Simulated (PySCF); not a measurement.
Compound: trans-Hf(NCMe)2F4, C4H6F4HfN2 (singlet state).
Bonds: Hf1–N2, Hf1–N8, Hf1–F14, Hf1–F15, Hf1–F16, Hf1–F17, N2–C3, C3–C4, N8–C9, C9–C10. Hydrogens: H5, H6, H7 on C4; H11, H12, H13 on C10.

Method: PySCF, PBE0-D3(BJ)/def2-SVP geometry optimisation, gas phase, def2 core potentials past Kr; density fitting, grid level 1; the optimiser is geomeTRIC in internal coordinates, started from a GFN2-xTB structure with every atom displaced at random (about 0.03 Å).

Step 2: E = -19376.0200 eV
```
atom  x, y, z in Å  |  force x, y, z in eV/Å
Hf1     0.1216   -0.0445    0.0054    0.282  -0.326  -0.029
N2      0.0859   -0.0065    2.3175   -0.088  -0.048   0.203
C3      0.0098   -0.0002    3.4668    0.187   0.024  -0.158
C4     -0.0493    0.0095    4.9099   -0.410  -0.081  -0.058
H5      0.4138    0.9259    5.2993    0.180  -0.102   0.045
H6      0.4123   -0.9064    5.3053    0.206   0.134   0.037
H7     -1.1031    0.0020    5.2215   -0.079   0.037  -0.013
N8      0.0766    0.0231   -2.3106   -0.011  -0.082   0.046
C9     -0.0029    0.0260   -3.4580    0.072  -0.007  -0.050
C10    -0.0852    0.0262   -4.8995   -0.084  -0.151   0.065
H11    -0.7301   -0.7999   -5.2319    0.047  -0.044   0.007
H12     0.9184   -0.0899   -5.3281    0.041  -0.013  -0.030
H13    -0.5257    0.9662   -5.2409   -0.043   0.226  -0.072
F14     2.0845    0.0068    0.0733   -0.059  -0.062   0.030
F15    -1.8249   -0.0233    0.0428   -0.346  -0.075   0.067
F16     0.0700    1.8915   -0.0533    0.054   0.559  -0.038
F17     0.0999   -2.0073   -0.0594    0.050   0.011  -0.052
```

Step 3: E = -19376.0449 eV
```
atom  x, y, z in Å  |  force x, y, z in eV/Å
Hf1     0.1335   -0.0351    0.0036    0.009   0.167  -0.005
N2      0.1011   -0.0056    2.3247   -0.029  -0.039   0.049
C3      0.0223   -0.0015    3.4732    0.022   0.014  -0.084
C4     -0.0731    0.0039    4.9143   -0.046  -0.029   0.006
H5      0.4062    0.9106    5.3130    0.048  -0.090   0.015
H6      0.4064   -0.9015    5.3163    0.062   0.099   0.016
H7     -1.1299    0.0002    5.2133   -0.060   0.016  -0.021
N8      0.0847    0.0175   -2.3153   -0.021  -0.067  -0.188
C9      0.0019    0.0191   -3.4645    0.051   0.017   0.213
C10    -0.0972    0.0222   -4.9052   -0.047  -0.039   0.019
H11    -0.7405   -0.8083   -5.2301    0.016  -0.007  -0.005
H12     0.9026   -0.0951   -5.3448    0.019  -0.004  -0.015
H13    -0.5368    0.9700   -5.2422   -0.005   0.051  -0.016
F14     2.0924    0.0030    0.0712   -0.025  -0.051   0.039
F15    -1.8238   -0.0303    0.0590   -0.062  -0.033   0.062
F16     0.0994    1.9256   -0.0577    0.025  -0.042  -0.034
F17     0.1223   -1.9954   -0.0685    0.042   0.039  -0.051
```

Q: Estimate the geometry and energy of step 4. (The exact step hangs on the optimiser's Hessian estimate; all steps are aligned on step 3, rigid shifts and turns removed.)

A: E = -19376.0517 eV, largest force 0.168 eV/Å
```
atom  x, y, z in Å  |  force x, y, z in eV/Å
Hf1     0.1339   -0.0232    0.0030   -0.098   0.106   0.012
N2      0.1040   -0.0049    2.3242   -0.007  -0.018  -0.029
C3      0.0269   -0.0030    3.4722   -0.022   0.005   0.015
C4     -0.0813   -0.0005    4.9128    0.044   0.003   0.022
H5      0.4084    0.8972    5.3185   -0.020  -0.019  -0.009
H6      0.4098   -0.8961    5.3210   -0.015   0.014  -0.005
H7     -1.1420   -0.0014    5.2035    0.016   0.002  -0.009
N8      0.0850    0.0140   -2.3151   -0.011  -0.056  -0.158
C9      0.0039    0.0150   -3.4641    0.019   0.021   0.151
C10    -0.1010    0.0200   -4.9050   -0.002   0.022  -0.007
H11    -0.7421   -0.8120   -5.2297   -0.004   0.007  -0.003
H12     0.8982   -0.0977   -5.3486   -0.006   0.004   0.003
H13    -0.5388    0.9724   -5.2405    0.014  -0.039   0.013
F14     2.0909   -0.0064    0.0827   -0.003  -0.003   0.049
F15    -1.8287   -0.0288    0.0760    0.065  -0.025   0.064
F16     0.1061    1.9363   -0.0771    0.027  -0.028  -0.041
F17     0.1383   -1.9815   -0.0734    0.005   0.004  -0.067
```

The energy changes by -0.0067 eV. The first-order estimate −F·Δx gives -0.0104 eV and the mean of the old and new forces, exact on a quadratic surface, -0.0068 eV. The step makes an angle of 61° with the force vector and moves no atom by more than 0.023 Å.

What follows is the cost of the whole optimisation. Time: 10 min; peak memory 1.0 GiB. Hardware: one thread, Arm Neoverse V2 (aarch64), shared host.
